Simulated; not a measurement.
Species: the radium ion Ra+. Configuration: [Rn] 7s0.75 7p0.25 (fractional occupations, a model configuration). Method: Dirac Kohn-Sham, LDA (Slater exchange, Perdew-Wang correlation), spin-unpolarised, spherical densities, point nucleus; open shells are shared between the two j in proportion to 2j + 1; computed with a radial shooting solver on a logarithmic mesh with Libxc functionals.

Unscreened Slater integrals over Kohn-Sham orbitals (hartree). Large and small components are both included.

F0(7p3/2,7p3/2): 0.15656
F2(7p3/2,7p3/2): 0.086498
F0(7p3/2,7p1/2): 0.16393
G2(7p3/2,7p1/2): 0.086998
F0(7p3/2,7s1/2): 0.17586
G1(7p3/2,7s1/2): 0.092529
F0(7p3/2,6p3/2): 0.19629
F2(7p3/2,6p3/2): 0.048475
G0(7p3/2,6p3/2): 0.0091057
G2(7p3/2,6p3/2): 0.012571
F0(7p1/2,7p1/2): 0.17310
F0(7p1/2,7s1/2): 0.18853
G1(7p1/2,7s1/2): 0.12006
F0(7p1/2,6p3/2): 0.21480
G2(7p1/2,6p3/2): 0.014693
F0(7s1/2,7s1/2): 0.21153
F0(7s1/2,6p3/2): 0.25615
G1(7s1/2,6p3/2): 0.032159
F0(6p3/2,6p3/2): 0.41739
F2(6p3/2,6p3/2): 0.22730

Cost: the calculation behind this took 0.28 s on one thread (processor not recorded).
